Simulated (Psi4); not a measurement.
The Psi4 input:
```
memory 2 GB

molecule {
0 1
  Sb   -0.00127204   -0.00020328    0.05505928
  H    -0.86470800   -1.02953603   -0.96029863
  H    -0.42963901    1.28781420   -0.94169143
  H     1.35922110   -0.24791083   -0.90603314
}

set basis def2-tzvp

energy('scf')
print_variables()
```

Q: What is the computed total energy (HF/def2-TZVP in Psi4)?

A: -240.9784 Eh

Q: What dipole moment does HF/def2-TZVP give?

A: 0.41 D
